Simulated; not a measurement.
Isolated molecules relaxed with PBE0-D4/def2-TZVP; ΔE leaves out vibrations. CCSD(T)/CBS adds triple-zeta CCSD(T) − MP2 to the extrapolated MP2 energy (def2 sets, frozen cores). This one scheme is used for every species. DFT in def2-TZVPP. HSE06 is defined as in plane-wave codes. def2 core potentials past Kr. For In outer-core shells are correlated without core-valence functions, which leaves a few kJ/mol of doubt a bond. Each species was taken in one conformer, which may not be the lowest.

Reaction (redistribution): `[NH2][In]([NH2])[O][SiH3]` + `CC(C)BCl` → `C[CH](C)[In]([NH2])[NH2]` + `[SiH3]OBCl`

`[NH2][In]([NH2])[O][SiH3]`:

Z-matrix (Å, degrees):
```
Si
O 1 1.620
H 1 1.499 2 111.7
H 1 1.491 2 111.3 3 119.9
H 1 1.490 2 110.8 3 -119.7
In 2 1.993 1 135.9 3 -8.5
N 6 2.010 2 114.4 1 -7.4
N 6 2.006 2 112.2 1 173.0
H 7 1.011 6 114.0 2 23.2
H 7 1.010 6 116.7 2 151.7
H 8 1.010 6 116.7 2 150.8
H 8 1.011 6 113.9 2 22.4
```

`CC(C)BCl`:

Z-matrix (Å, degrees):
```
C
C 1 1.522
H 1 1.094 2 111.0
H 1 1.092 2 111.9 3 120.8
H 1 1.094 2 110.9 3 -119.5
C 2 1.534 1 111.8 3 56.2
B 2 1.558 1 116.9 3 -175.3
H 2 1.106 1 108.4 3 -60.7
H 6 1.092 2 111.9 1 -177.4
H 6 1.093 2 110.7 1 -56.8
H 6 1.094 2 110.9 1 62.3
Cl 7 1.750 2 122.8 1 4.8
H 7 1.195 2 121.5 1 -176.2
```

`C[CH](C)[In]([NH2])[NH2]`:

```xyz
17

C    -0.430    0.985    1.755
C     0.596    0.431    0.775
C     1.330   -0.773    1.350
In   -0.292   -0.022   -1.149
N     0.001   -1.780   -2.117
N    -1.512    1.225   -2.186
H    -1.208    0.250    1.988
H     0.047    1.254    2.706
H    -0.929    1.880    1.375
H     1.328    1.217    0.562
H     1.808   -0.517    2.305
H     2.112   -1.141    0.681
H     0.650   -1.607    1.548
H     0.812   -2.340   -1.900
H    -0.186   -1.835   -3.107
H    -2.111    0.831   -2.896
H    -2.017    1.943   -1.690
```

`[SiH3]OBCl`:

Cartesian coordinates in Å:
```
Si -0.076 0.929 0.771
O 0.735 -0.048 -0.311
B 0.362 -1.113 -1.024
Cl -1.290 -1.741 -0.913
H -0.541 0.121 1.922
H 0.909 1.941 1.212
H -1.222 1.580 0.095
H 1.124 -1.669 -1.752
```

Is it downhill or uphill in electronic energy at CCSD(T)/CBS, and by how much? (An estimate is asked.)

Computed: Downhill: ΔE = -13.8 kcal/mol.

What do these levels give: HSE06, LC-ωPBE, HF/def2-TZVPP, MP2/def2-QZVPP, HF/CBS(def2), CCSD/CBS(def2)? (An estimate is asked.)

The calculation gave: HSE06 -14.0, LC-ωPBE -12.4, HF/def2-TZVPP -12.0, MP2/def2-QZVPP -14.5, HF/CBS(def2) -12.0, CCSD/CBS(def2) -13.6 kcal/mol.

Largest T1 diagnostic among the species: 0.015.

From BLYP to BHLYP (50 % exact exchange), in def2-TZVPP and without D4, ΔE moves by +1.2 kcal/mol. In def2-TZVPP, CCSD(T) changes the Hartree–Fock value by −2.0 kcal/mol (the triples alone add −0.2 kcal/mol) and MP2 changes it by −2.6 kcal/mol. At CCSD(T), def2-SVP lies −1.5 kcal/mol from the extrapolated value and def2-TZVPP −0.2 kcal/mol.

Wall-clock times of runs on species here (8 to 17 atoms): PBE0-D4/def2-TZVPP single point (4 runs), 3.2 to 16 s each on 2 to 4 threads, plus one NVIDIA H100 GPU for one of the runs; LC-wPBE/def2-TZVPP single point (3 runs), 2.5 to 21 s each on 2 to 4 threads, plus one NVIDIA H100 GPU for one of the runs; CCSD(T)/def2-QZVPP single point, 11 s on one NVIDIA H100 GPU, with 2 threads; MP2/def2-QZVPP single point (3 runs), 17 to 30 s each on 2 to 4 threads, plus one NVIDIA H100 GPU for one of the runs; CCSD(T)/def2-TZVPP single point (4 runs), 11 s to 3.9 min each on 2 to 4 threads, plus one NVIDIA H100 GPU for 2 of the runs; PBE0-D4/def2-TZVP vibrational analysis (3 runs), 3 to 3.2 min each on 2 to 4 threads. They ran on Arm Neoverse V1 or Intel Xeon Platinum 8488C (where recorded). Some hosts and some GPUs were shared, and the program was a development build.
